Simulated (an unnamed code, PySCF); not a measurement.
In(H)2(OH)(HOMe) (CH7InO2), SMILES CO.[InH2][OH] (of its parts, which are bonded in the computed structure), neutral, multiplicity 1.

Coordinates come from a B3LYP-D3(BJ)/def2-SVP optimisation. The structure was generated by enumeration; whether it is a known compound was not checked. The def2 effective core potentials stand for the cores of In; spin–orbit coupling is left out.

Vertical ionisation energy (IE) and electron affinity (EA) in eV. Rows of orbital energies are one-electron estimates. Where ΔSCF, EOM or ADC give a negative EA the extra electron is unbound and the value depends on the basis.

```json
[
 {"level": "−ε(HOMO), −ε(LUMO), r2SCAN/def2-TZVP (PySCF)", "IE": "6.26", "EA": "0.72"},
 {"level": "−ε(HOMO), −ε(LUMO), PBE/def2-TZVP (PySCF)", "IE": "5.96", "EA": "1.21"},
 {"level": "ΔSCF, CAM-B3LYP/def2-SVPD (unnamed code), final states of multiplicity 2 and 2", "IE": "9.96", "EA": "-0.82"},
 {"level": "ΔSCF, PBE/def2-SVPD (unnamed code), final states of multiplicity 2 and 2", "IE": "9.21", "EA": "-0.59"}
]
```

Question: What vertical singlet–triplet gap does ΔSCF give with CAM-B3LYP/def2-SVPD (unnamed code) and with PBE/def2-SVPD (unnamed code)? (Estimate from the structure and the level; the computed values follow.)

Answer: 5.98 and 5.17 eV (triplet above singlet where positive).
